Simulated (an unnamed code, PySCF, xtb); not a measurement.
Pulling on the Si1–H2 bond in BrHSi (SMILES [SiH]Br) (multiplicity 1 held, fragments rigid). Energies count from the point at 1.524 Å.
Geometry at that point (charge 0, multiplicity 1):
```xyz
3

Si    -0.89670    -0.76105     1.06218
H     -1.89252    -1.22929     0.00777
Br     0.41275     0.33954    -0.42510
```

| level | energy at R = 4.877 Å (kcal/mol) | cost |
|---|---|---|
| GFN2-xTB | 84.52 | - |
| R-HF/3-21G | 151.22 | - |
| R-HF/def2-TZVPP | 144.87 | - |
| R-PBE/def2-TZVPP | 95.24 | ×1 |
| U-r2SCAN/def2-TZVPP | 72.77 | - |
| U-B3LYP/def2-TZVPP | 74.84 | - |
| R-MP2/def2-TZVPP | 106.72 | - |
| U-MP2/def2-TZVPP | 68.77 | - |
| U-SCS-MP2/def2-TZVPP | 70.81 | - |
| R-CCSD/def2-TZVPP | 86.96 | - |
| U-CCSD/def2-TZVPP | 74.86 | - |
| FIC-NEVPT4(SD) on CASSCF(2,2)/def2-TZVPP | 73.56 | - |
| FIC-MRCISD on CASSCF(2,2)/def2-TZVPP | 74.38 | - |
| FIC-MRCISD+Q on CASSCF(2,2)/def2-TZVPP | 75.12 | - |

The rows run from 68.77 (U-MP2/def2-TZVPP) to 151.22 kcal/mol (R-HF/3-21G). R-CCSD ends too high (86.96 kcal/mol, against 74.86 for U-CCSD and 73.56 to 75.12 for the multireference rows): this is a failure of coupled cluster on a closed-shell reference at a broken bond, not the bond's true energy.

R- and RO- levels are restricted; in cc, def2 and unpolarised 6-31G sets they are followed outwards from rest. Unrestricted levels (U-) break spin symmetry where that is lower. Active spaces are followed from a long bond inwards. Levels need not reach the same state.

Frozen-core correlation. Filled d and f shells under p-block atoms count as core. Rows in 3-21G carry no dispersion term and start afresh at each structure; the Pople sets are all-electron and without relativity.

Doubts at one or more of the structures used: a restricted determinant that unrestricted orbitals would lower (R-HF/3-21G, R-HF/def2-TZVPP, R-PBE/def2-TZVPP, R-MP2/def2-TZVPP, R-CCSD/def2-TZVPP); a spin-contaminated determinant (U-r2SCAN/def2-TZVPP, U-B3LYP/def2-TZVPP, U-MP2/def2-TZVPP, U-SCS-MP2/def2-TZVPP, U-CCSD/def2-TZVPP); other coupled-cluster roots lie near (R-CCSD/def2-TZVPP); T1 above 0.05 (R-CCSD/def2-TZVPP, U-CCSD/def2-TZVPP).

The values were computed with the unnamed code with Gaussian orbitals; PySCF for 3-21G rows; xtb for the GFN methods. Values without a source in brackets are computed. The GFN methods have no spin term and hold the electronic entropy of 300 K.

Costs are rough ratios of core time to R-PBE/def2-TZVPP (about 2.0 s over the structures, on one shared machine); a dash marks a level with no comparable run of its own.
